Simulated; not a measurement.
Here is a job for the program.
Input:
```yaml
crystal:
  periodic: [false, false, false]
  atoms:
    - {symbol: Cl, position_ang: [-0.00000000, -0.00000000, -1.69095804]}
    - {symbol: I, position_ang: [0.00000000, 0.00000000, 0.54238277]}
basis:
  gaussian:
    orbitals: def2-SVPD
hamiltonian:
  xc: cam_b3lyp
total_charge: 1
magnetization: {spin_polarized: true, initial_magnetization: 1}
accuracy: high
```

What does this run give for the total energy, number of basis functions, <S^2>?


```json
{
  "total_energy": "-757.3846 Eh",
  "number_of_basis_functions": "62",
  "<S^2>": "0.753"
}
```
